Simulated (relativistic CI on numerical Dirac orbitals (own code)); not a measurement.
**Calculated levels, Ds LIII**

Computed by Dirac-Coulomb-Breit CI, KLI orbitals optimised for each configuration, a model potential for QED, unscaled Slater integrals (own radial code, finite nucleus).

Configuration list (outside the closed core [Ar] 3d10): 4s2 4p6 4d10 4f12, 4s2 4p6 4d9 4f13, 4s2 4p6 4d10 4f11 5s, 4s2 4p6 4d8 4f14, 4s2 4p6 4d10 4f10 5s2, 4s2 4p5 4d10 4f13, 4s2 4p6 4d10 4f11 5p, 4s2 4p6 4d10 4f10 5s 5p, 4s2 4p6 4d9 4f12 5s, 4s2 4p4 4d10 4f14, 4s2 4p6 4d8 4f13 5s, 4s 4p6 4d10 4f13, 4s2 4p6 4d10 4f11 5f, 4s2 4p5 4d10 4f11 5s2, 4p6 4d10 4f14, 4s 4p6 4d9 4f14. Levels of other configurations are missing.

| No. | Configuration | Term | J | E (eV) | % | Next component (%) |
| --- | --- | --- | --- | --- | --- | --- |
| 41 | 4f11(2D°) 5s | 1D° | 2 | 473.240 | 38 | 21 3D° |
| 42 | 4f11(2P°) 5s | 3P° | 0 | 473.642 | 76 | 24 5D° |
| 43 | 4f11(2P°) 5s | 3P° | 1 | 474.578 | 46 | 26 1P° |
| 44 | 4f11(2I°) 5s | 3I° | 7 | 474.781 | 71 | 17 1K° |
| 45 | 4f11(2I°) 5s | 3I° | 6 | 474.919 | 57 | 18 3K° |
| 46 | 4f11(2I°) 5s | 1I° | 6 | 476.185 | 53 | 26 3H° |
| 47 | 4f11(2L°) 5s | 3L° | 9 | 476.254 | 100 |  |
| 48 | 4f11(2I°) 5s | 3I° | 5 | 476.293 | 47 | 21 3H° |
| 49 | 4f11(4D°) 5s | 5D° | 2 | 477.061 | 36 | 21 3F° |
| 50 | 4f11(4D°) 5s | 5D° | 4 | 477.116 | 62 | 15 3G° |
| 51 | 4f11(2D°) 5s | 3D° | 1 | 477.604 | 63 | 15 5D° |
| 52 | 4f11(2L°) 5s | 1L° | 8 | 477.609 | 53 | 47 3L° |
| 53 | 4f11(4D°) 5s | 3D° | 2 | 478.225 | 35 | 22 5G° |
| 54 | 4f11(2F°) 5s | 3F° | 3 | 478.435 | 21 | 19 3G° |
| 55 | 4f11(4D°) 5s | 3D° | 3 | 479.626 | 54 | 12 3G° |
| 56 | 4f11(2H°) 5s | 3H° | 4 | 483.688 | 57 | 23 3G° |
| 57 | 4f11(2G°) 5s | 3G° | 5 | 483.764 | 37 | 30 3H° |
| 58 | 4f11(2G°) 5s | 3G° | 3 | 489.627 | 78 | 9 3F° |
| 59 | 4f11(2G°) 5s | 3G° | 4 | 489.959 | 42 | 36 1G° |
| 60 | 4s2 4p6 4d9 4f13 | 3H° | 6 | 494.870 | 100 |  |
| 61 | 4f11(4I°) 5s | 5I° | 5 | 496.296 | 56 | 13 1H° |
| 62 | 4f11(4I°) 5s | 5I° | 6 | 496.342 | 38 | 33 3I° |
| 63 | 4s2 4p6 4d9 4f13 | 3F° | 4 | 497.455 | 61 | 36 1G° |
| 64 | 4f11(4I°) 5s | 5I° | 4 | 499.931 | 41 | 26 3G° |
| 65 | 4f11(4I°) 5s | 3I° | 5 | 500.486 | 39 | 33 3G° |
| 66 | 4f11(2F°) 5s | 3F° | 2 | 501.353 | 90 | 4 5G° |
| 67 | 4f11(2F°) 5s | 3F° | 3 | 502.108 | 54 | 35 1F° |
| 68 | 4f11(4F°) 5s | 5F° | 3 | 504.066 | 28 | 25 5G° |
| 69 | 4f11(4F°) 5s | 5F° | 2 | 504.128 | 40 | 16 3D° |
| 70 | 4f11(4F°) 5s | 5F° | 1 | 505.506 | 36 | 21 3S° |
| 71 | 4f11(2G°) 5s | 3G° | 4 | 505.730 | 39 | 29 1G° |
| 72 | 4f11(2K°) 5s | 3K° | 7 | 505.739 | 37 | 29 3I° |
| 73 | 4f11(2K°) 5s | 3K° | 6 | 505.779 | 60 | 22 3I° |
| 74 | 4f11(4F°) 5s | 3F° | 2 | 505.780 | 35 | 21 3P° |
| 75 | 4f11(2G°) 5s | 3G° | 3 | 506.032 | 49 | 25 3F° |
| 76 | 4s2 4p6 4d9 4f13 | 1D° | 2 | 507.880 | 58 | 23 3P° |
| 77 | 4f11(2L°) 5s | 3L° | 7 | 509.820 | 72 | 19 1K° |
| 78 | 4f11(2L°) 5s | 1L° | 8 | 510.052 | 38 | 37 3L° |
| 79 | 4f11(2F°) 5s | 3F° | 4 | 510.898 | 45 | 20 5G° |
| 80 | 4f11(4D°) 5s | 5D° | 0 | 510.898 | 76 | 24 3P° |
| 81 | 4f11(4D°) 5s | 5D° | 2 | 511.090 | 35 | 33 3D° |
| 82 | 4f11(4D°) 5s | 5D° | 1 | 511.324 | 36 | 32 3D° |
| 83 | 4f11(2D°) 5s | 3D° | 3 | 511.415 | 28 | 24 5G° |
| 84 | 4f11(4G°) 5s | 3G° | 3 | 512.408 | 33 | 21 5D° |
| 85 | 4f11(2H°) 5s | 3H° | 6 | 512.792 | 46 | 25 1I° |
| 86 | 4f11(4D°) 5s | 3D° | 2 | 513.037 | 41 | 29 1D° |
| 87 | 4f11(2I°) 5s | 3I° | 5 | 513.183 | 44 | 25 1H° |
| 88 | 4f11(4D°) 5s | 3D° | 1 | 513.347 | 66 | 17 3P° |
| 89 | 4s2 4p6 4d9 4f13 | 3G° | 5 | 515.996 | 88 | 7 1H° |
| 90 | 4s2 4p6 4d9 4f13 | 3D° | 3 | 516.887 | 53 | 35 1F° |
| 91 | 4f11(2G°) 5s | 3G° | 5 | 519.191 | 64 | 16 1H° |
| 92 | 4f11(2G°) 5s | 1G° | 4 | 519.862 | 38 | 30 3G° |
| 93 | 4s2 4p6 4d9 4f13 | 1P° | 1 | 526.505 | 49 | 38 3P° |
| 94 | 4f11(2H°) 5s | 3H° | 4 | 534.517 | 45 | 31 5I° |
| 95 | 4f11(2F°) 5s | 3F° | 4 | 535.097 | 77 | 9 1G° |
| 96 | 4f11(4I°) 5p | 5H | 7 | 535.260 | 45 | 31 3I |
| 97 | 4f11(4I°) 5s | 3I° | 5 | 535.629 | 26 | 23 3H° |
| 98 | 4f11(2F°) 5s | 1F° | 3 | 536.261 | 47 | 32 3F° |
| 99 | 4f11(4I°) 5p | 3K | 8 | 537.073 | 44 | 21 5I |
| 100 | 4s2 4p6 4d9 4f13 | 3G° | 4 | 538.897 | 42 | 30 1G° |
| 101 | 4f11(2G°) 5p | 3F | 4 | 541.660 | 34 | 18 5D |
| 102 | 4s2 4p6 4d9 4f13 | 3F° | 3 | 541.970 | 56 | 21 1F° |
| 103 | 4f11(4F°) 5p | 3G | 5 | 542.800 | 30 | 21 3H |
| 104 | 4f11(2H°) 5p | 3G | 5 | 544.149 | 38 | 22 5F |
| 105 | 4f11(2D°) 5s | 3D° | 1 | 544.376 | 61 | 16 5F° |
| 106 | 4f11(2D°) 5s | 3D° | 2 | 544.793 | 30 | 20 1D° |
| 107 | 4s2 4p6 4d9 4f13 | 3D° | 2 | 545.294 | 45 | 26 3F° |
| 108 | 4f11(4G°) 5p | 3H | 6 | 545.505 | 33 | 21 3I |
| 109 | 4s2 4p6 4d9 4f13 | 3H° | 5 | 545.914 | 68 | 32 1H° |
| 110 | 4f11(2P°) 5p | 3P | 1 | 546.181 | 29 | 26 3D |

Energies count from the lowest computed level; ° marks odd parity. Percentages are summed over parent terms; the parents shown are those of the largest component, closed shells are left out there.

The mean weight of the leading LS term, summed over parents, in these 70 levels is 50 %, and that of the leading jj configuration (from the same eigenvectors) 97 %, so jj coupling describes them better and the LS labels are nominal.

At this charge energies of transitions that change n are usually good to better than 1 %, and those within a shell (Δn = 0) to a few per cent.

LS names give the leading component of a level, which can be under half, so a name can repeat, a term be missing and a line seem to break the LS rules.

Time and hardware: the calculation behind this took 1.8 s of wall time on one thread (processor not recorded).
